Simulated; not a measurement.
`[InH2][I]` + `[CH3][GeH2][C]#N` → `N#[C][InH2]` + `[CH3][GeH2][I]` at 600 K and 1 bar (redistribution).

Calculated with an electronic-structure code (gas phase, PBE0-D4/def2-TZVP geometries, no zero-point term in ΔE). CCSD(T)/CBS adds triple-zeta CCSD(T) − MP2 to the extrapolated MP2 energy (def2 sets, frozen cores). def2 core potentials past Kr. For Ge, I, In outer-core shells are correlated without core-valence functions, which leaves a few kJ/mol of doubt a bond. Scalar relativity is left out up to krypton.

```
           species  CCSD(T)/CBS energy (Eh)  H − E (kJ/mol)  S (J/(mol·K))
       `[InH2][I]`               -488.48444            64.6          338.9
`[CH3][GeH2][C]#N`              -2209.91781           213.1          406.1
     `N#[C][InH2]`               -283.72690            89.4          347.4
  `[CH3][GeH2][I]`              -2414.65603           187.4          402.5
```

H − E and S are ideal-gas, rigid-rotor, harmonic terms from PBE0-D4/def2-TZVP. 1 Eh = 2625.50 kJ/mol, R = 8.31446 J/(mol·K).

Problem. By hand: ΔE, ΔH, ΔS and ΔG.

Solution. ΔE = (-283.72690) + (-2414.65603) − (-488.48444) − (-2209.91781) = 0.01932 Eh = 50.7 kJ/mol. Δ(H − E) = 89.4 + 187.4 − 64.6 − 213.1 = -0.9, so ΔH = 49.8 kJ/mol. ΔS = 347.4 + 402.5 − 338.9 − 406.1 = 4.9 J/(mol·K). ΔG = 49.8 − 600 × (4.9)/1000 = 46.9 kJ/mol.

Problem. By hand: the equilibrium constant, and the temperature at which ΔG would vanish if ΔH and ΔS stayed fixed.

Solution. log₁₀ K = −ΔG/(RT ln 10) = -4.1. ΔG = 0 at ΔH/ΔS = 10163 K, far beyond where these terms or the molecules hold.

The number of gas molecules stays the same, so ΔS is small and ΔH decides. A doubt of 5 kJ/mol in ΔE shifts log₁₀ K by 0.4 here. These are equilibria of isolated gas molecules and say nothing of rates. Largest T1 diagnostic: 0.015 (customary marks: 0.02 for closed shells, 0.045 for open ones).

Wall-clock times of runs on species here (4 to 9 atoms): PBE0-D4/def2-TZVP relaxation (4 runs), 7.5 to 23 s each; PBE0-D4/def2-TZVP vibrational analysis (4 runs), 18 s to 4.5 min each. They ran on 2 to 4 threads of Intel Xeon 6975P-C (where recorded). Some hosts were shared, so the times are rough. The program was a development build.
